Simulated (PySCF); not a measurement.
**Finite-field polarisability of Tc⁺ (technetium, charge +1)**

[Kr] 4d5 5s1, high-spin 7S determinant. Calculation: PySCF 2.14, in ANO-RCC-VTZP (7s6p4d2f1g, 68 functions); the spin-free X2C one-electron Hamiltonian (Gaussian nucleus). Frozen: [Kr]. Energy changes in a uniform field (μhartree):

| axis | F (au) | HF | MP2 | CCSD | CCSD(T) |
| --- | --- | --- | --- | --- | --- |
| x | 0.0021 | -101.902 | -87.960 | -89.940 | -89.460 |
| x | 0.0042 | -407.431 | -351.832 | -359.698 | -357.785 |

Problem. Derive α along x at CCSD(T) from the two fields.

Solution. With ΔE = −αF²/2 − γF⁴/24, α = −(16 ΔE(F) − ΔE(2F))/(6F²) = 40.57 bohr³.

Problem. And the mean polarisability at each level?

Solution. HF 46.22, MP2 39.89, CCSD 40.79, CCSD(T) 40.57 bohr³.

The basis has no added diffuse functions, which lowers α.
